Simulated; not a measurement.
`O[BH][GeH2][CH2]O` + CH₃SH → `CSBO` + `O[CH2][GeH3]`  (cleavage of the B–Ge bond)

Program: an electronic-structure code. Geometries: PBE0-D4/def2-TZVP. ΔE: electronic, gas phase. CBS: MP2 limit from def2 TZ/QZ plus the TZ coupled-cluster correction, frozen cores. This one scheme is used for every species. For Ge outer-core shells are correlated without core-valence functions, which leaves a few kJ/mol of doubt a bond. Scalar relativity is left out up to krypton. One conformer a species, not always the lowest.

```csv
level,ΔE (kJ/mol)
MP2/def2-TZVPP,-93.2
MP2/def2-QZVPP,-93.0
```

(1) What does CCSD(T)/CBS give? (Best estimate.)

Largest T1 diagnostic among the species: 0.013.

Answers

(1) The program gave: -86.1 kJ/mol. The listed levels differ from it by -7.1, -6.9 kJ/mol.

CCSD(T)/CBS has its own doubt, a few kJ/mol and more with outer-core shells, so smaller differences from it don't rank the levels.

Wall-clock times of runs on species here: PBE0-D4/def2-TZVP vibrational analysis (3 runs), 7.5 s to 1.7 min each. They ran on 2 to 4 threads of various AMD EPYC, Arm Neoverse and Intel Xeon processors. Shared hosts; development build.
